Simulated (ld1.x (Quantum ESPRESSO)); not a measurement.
## astatine (At): TM pseudisation with PBE, scalar-relativistic reference atom.

ld1.x (Quantum ESPRESSO) 7.5 input, shortened:

```
&input
   title='At', zed=85., rel=1, dft='PBE', iswitch=3,
   config='[Xe] 4f14 5d10 6s2 6p5'
 /
 &inputp
   pseudotype=2, tm=.true., lloc=0,
   nlcc=.true., new_core_ps=.true., rcore=1.55
 /
2
6P  2  1   5.00   0.00  2.00  2.00  0.0
6S  1  0   2.00   0.00  1.75  1.75  0.0
 &test
   configts(1)='6s2 6p5'
 /
```

Poles of the logarithmic derivatives, all-electron (AE) and pseudo (PS). s: poles at 0.7 (AE) and 0.7 (PS) Ry. p: poles at 3.2 (AE) and 2.8 (PS) Ry. Test radius 2.20 bohr.

* Cutoffs needed: 35 Ry and 55 Ry (the cutoffs (Ry, on a coarse ladder) from which the occupation-weighted sum of valence levels, in a spherical-Bessel basis at the reference potential, stays within 10 and 1 mRy of its value at 400 Ry)
* Ghost test: no extra level below or beside the all-electron valence levels (p, s, d, f tested) (spherical-Bessel basis up to 400 Ry, 20 bohr box)
* Largest excitation error: -299 meV (all-electron minus pseudo) for 6s2 6p1, out of 7 test configurations

Timing: the run behind this took 1.7 s on one thread (processor not recorded).
